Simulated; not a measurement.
Reactions of CH$_{6}$GaNO, SMILES `N[CH2][GaH][OH]`.

Computed with an electronic-structure code on PBE0-D4/def2-TZVP structures; ΔE is electronic, products minus reactants. CCSD(T)/CBS adds triple-zeta CCSD(T) − MP2 to the extrapolated MP2 energy (def2 sets, frozen cores). This one scheme is used for every species, atoms too. DFT in def2-TZVPP. No spin–orbit coupling; open shells (•) take unrestricted orbitals. Spin–orbit coupling would lower the free atoms: a little for C, O; clearly for Ga. def2 core potentials past Kr. For Br, Ga, In, Se outer-core shells are correlated without core-valence functions, so the limit isn't a true one: a few kJ/mol of doubt a bond, and 10 to 20 or more in all where bonds break to atoms. Scalar relativity is left out up to krypton. One conformer a species, not always the lowest.

| reaction | r2SCAN-D4 (kJ/mol) | HF/CBS(def2) (kJ/mol) | ωB97M-V (kJ/mol) |
| --- | --- | --- | --- |
| `N[CH2][GaH][OH]` + `CSC=N` → `N=[CH][GaH][OH]` + `CSCN` | 29 | 11 | 20 |
| `N[CH2][GaH][OH]` → `[CH2]` (triplet) + `[NH2][GaH][OH]` | 301 | 165 | 326 |
| `N[CH2][GaH][OH]` + `C[NH][InH2]` → `[OH][GaH][NH][InH2]` + `CCN` | -131 | -148 | -131 |
| `N[CH2][GaH][OH]` + `N=C([SiH3])S` → `N[CH2][GaH][SiH3]` + `N=C(O)S` | 46 | 49 | 48 |
| `N[CH2][GaH][OH]` + `ClB[SeH]` → `[OH][GaH][SeH]` + `NCBCl` | -70 | -93 | -73 |
| `N[CH2][GaH][OH]` + BH₃ → `[BH2][GaH][OH]` + CH₃NH₂ | -19 | -21 | -15 |
| `N[CH2][GaH][OH]` + SiH₄ → `N[CH2][GaH][SiH3]` + H₂O | 49 | 60 | 47 |
| `N[CH2][GaH][OH]` + HBr → `[OH][GaH][Br]` + CH₃NH₂ | -169 | -198 | -167 |
| `N[CH2][GaH][OH]` + CH₃OH → `CO[CH2][GaH][OH]` + NH₃ | -12 | -7 | -10 |
| `N[CH2][GaH][OH]` → C• + Ga• + 6 H• + N• + O• | 3323 | 2283 | 3328 |

(1) Give the CCSD(T)/CBS values in the same order. (Best estimate.)

Largest T1 diagnostic: 0.016, for `C[NH][InH2]`.

Results:

(1) The program gave: 19, 319, -139, 59, -66, -16, 43, -165, -10, 3341 kJ/mol.

Wall times of runs on species here (2 to 12 atoms): PBE0-D4/def2-TZVPP single point (25 runs), 0.2 to 4.9 s each; r2SCAN-D4/def2-TZVPP single point (25 runs), 0.45 to 7 s each; B97M-V/def2-TZVPP single point (22 runs), 0.55 to 13 s each; PBE0-D4/def2-TZVP relaxation (25 runs), 0.8 to 76 s each; CCSD(T)/def2-TZVPP single point (25 runs), 0.3 s to 7.8 min each; PBE0-D4/def2-TZVP vibrational analysis (22 runs), 0.8 s to 3.2 min each. They ran on 2 to 4 threads of various AMD EPYC and Arm Neoverse processors (where recorded). Some hosts were shared, so the times are rough. The program was a development build.
